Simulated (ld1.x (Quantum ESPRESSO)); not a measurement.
# Logarithmic derivatives: astatine (At), RRKJ

ld1.x (Quantum ESPRESSO) 7.5 input, shortened:

```
&input
   title='At', zed=85., rel=1, dft='PZ', iswitch=3,
   config='[Xe] 4f14 5d10 6s2 6p5'
 /
 &inputp
   pseudotype=2, tm=.false., rho0=0.02, lloc=1,
   nlcc=.false.
 /
2
6S  1  0   2.00   0.00  1.75  1.75  0.0
6P  2  1   5.00   0.00  1.65  1.65  0.0
 &test
   configts(1)='6s2 6p5'
 /
```

The phase is arctan(r·u′/u) with u = r·R(r), unwrapped; energies in Ry, scanned from -3 to 5 Ry. A pole is an energy at which the radial function vanishes at the test radius. The pseudo phase is shifted by a multiple of π to meet the all-electron one at the reference energy, and phase errors are pseudo minus all-electron; the curves can meet again beyond the range given. Levels narrower than the energy grid can be missing from the lists of poles.

| channel | radius (bohr) | reference energy (Ry) | poles, all-electron | poles, pseudo | unbroken range about the reference energy with phases within 0.05 rad | phase error 1 Ry above the reference energy (rad) |
| --- | --- | --- | --- | --- | --- | --- |
| s | 1.89 | -1.45 | 3.03 | 3.10 | the whole range | +0.001 |
| p | 1.89 | -0.50 | none | 2.46 | below 0.3 | -0.086 |

Note: ghost state, extra bound levels that the all-electron valence spectrum of the same l lacks: s at -138.8 eV. A true bound ghost makes a file unfit for plane-wave use.

Phases in the s channel:

```json
{"E (Ry)": "-3.00", "all-electron": "0.867", "pseudo": "0.868"}
{"E (Ry)": "-2.76", "all-electron": "0.763", "pseudo": "0.764"}
{"E (Ry)": "-2.52", "all-electron": "0.625", "pseudo": "0.626"}
{"E (Ry)": "-2.28", "all-electron": "0.441", "pseudo": "0.442"}
{"E (Ry)": "-2.04", "all-electron": "0.202", "pseudo": "0.203"}
{"E (Ry)": "-1.80", "all-electron": "-0.081", "pseudo": "-0.081"}
{"E (Ry)": "-1.56", "all-electron": "-0.373", "pseudo": "-0.373"}
{"E (Ry)": "-1.32", "all-electron": "-0.628", "pseudo": "-0.628"}
{"E (Ry)": "-1.08", "all-electron": "-0.830", "pseudo": "-0.830"}
{"E (Ry)": "-0.84", "all-electron": "-0.982", "pseudo": "-0.981"}
{"E (Ry)": "-0.60", "all-electron": "-1.096", "pseudo": "-1.095"}
{"E (Ry)": "-0.36", "all-electron": "-1.182", "pseudo": "-1.181"}
{"E (Ry)": "-0.12", "all-electron": "-1.250", "pseudo": "-1.249"}
{"E (Ry)": "0.12", "all-electron": "-1.304", "pseudo": "-1.302"}
{"E (Ry)": "0.36", "all-electron": "-1.347", "pseudo": "-1.346"}
{"E (Ry)": "0.60", "all-electron": "-1.383", "pseudo": "-1.382"}
{"E (Ry)": "0.84", "all-electron": "-1.414", "pseudo": "-1.412"}
{"E (Ry)": "1.08", "all-electron": "-1.440", "pseudo": "-1.438"}
{"E (Ry)": "1.32", "all-electron": "-1.463", "pseudo": "-1.461"}
{"E (Ry)": "1.56", "all-electron": "-1.483", "pseudo": "-1.481"}
{"E (Ry)": "1.80", "all-electron": "-1.501", "pseudo": "-1.499"}
{"E (Ry)": "2.04", "all-electron": "-1.517", "pseudo": "-1.515"}
{"E (Ry)": "2.28", "all-electron": "-1.532", "pseudo": "-1.529"}
{"E (Ry)": "2.52", "all-electron": "-1.545", "pseudo": "-1.543"}
{"E (Ry)": "2.76", "all-electron": "-1.558", "pseudo": "-1.555"}
{"E (Ry)": "3.00", "all-electron": "-1.569", "pseudo": "-1.566"}
{"E (Ry)": "3.24", "all-electron": "-1.580", "pseudo": "-1.577"}
{"E (Ry)": "3.48", "all-electron": "-1.591", "pseudo": "-1.587"}
{"E (Ry)": "3.72", "all-electron": "-1.601", "pseudo": "-1.597"}
{"E (Ry)": "3.96", "all-electron": "-1.610", "pseudo": "-1.606"}
{"E (Ry)": "4.20", "all-electron": "-1.620", "pseudo": "-1.615"}
{"E (Ry)": "4.44", "all-electron": "-1.629", "pseudo": "-1.624"}
{"E (Ry)": "4.68", "all-electron": "-1.638", "pseudo": "-1.633"}
{"E (Ry)": "4.92", "all-electron": "-1.647", "pseudo": "-1.642"}
```

Timing: the run behind this took 2.7 s of wall time on one thread (processor not recorded).
